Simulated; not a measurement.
The numbers below are computed, except where a source is named.
Ionisation ladder of tantalum, from Ta LXVII to Ta LXXIII. Each ion is in the ground configuration listed by NIST, and IE = E(next ion) - E(this ion), with E = 0 for the bare nucleus. Code: a radial shooting solver on a logarithmic mesh with Libxc functionals. Model: scalar-relativistic Kohn-Sham, LDA (Slater exchange, VWN5 correlation), spin-polarised, spherical densities, finite nucleus; open shells are filled with parallel spins first (spin-orbit coupling, left out, can overturn this in heavy ions); Fermi nuclear charge, rms radius 5.3507 fm.

\begin{tabular}{lrrrrrrrr}
species & configuration & E (hartree) & IE, Delta-SCF (eV) & -e(HOMO) (eV) & HOMO & IE, NIST (eV) & kind & error (eV) \\ \hline
Ta LXVII & [He] 2s2 2p3 & -8972.1520 & 16600.2 & 16438.1 & 2p up & 16150 & theory & +450.2 \\
Ta LXVIII & [He] 2s2 2p2 & -8362.1069 & 16933.8 & 16772.8 & 2p up & 17840 & theory & -906.2 \\
Ta LXIX & [He] 2s2 2p1 & -7739.8008 & 17261.1 & 17103.9 & 2p up & 18250 & theory & -988.9 \\
Ta LXX & [He] 2s2 & -7105.4672 & 18786.3 & 18663.9 & 2s & 18760 & theory & +26.3 \\
Ta LXXI & [He] 2s1 & -6415.0825 & 19112.9 & 18989.1 & 2s up & 19088.5 & theory & +24.4 \\
Ta LXXII & [He] & -5712.6955 & 77030 & 76535 & 1s & 76852.0 & theory & +177.9 \\
Ta LXXIII & 1s1 & -2881.8976 & 78420 & 77922 & 1s up & 78394.6 & theory & +25.8 \\
\end{tabular}

Reference values: NIST Atomic Spectra Database (exp. = measured, semi-emp. = semi-empirical, theory = theoretical value adopted there). The ionisation energy per charge of the ion left behind rises most, in proportion, at Ta LXXII ([He]), from 269.20 to 1069.9 eV. Open shells are spherical and high-spin; term and fine-structure splittings are not resolved. Spin-orbit splitting is averaged out at the scalar-relativistic level.

Time and hardware: 7 timed runs behind this needed 0.02 to 0.06 s of wall time each (median 0.04 s), on one thread (processor not recorded).
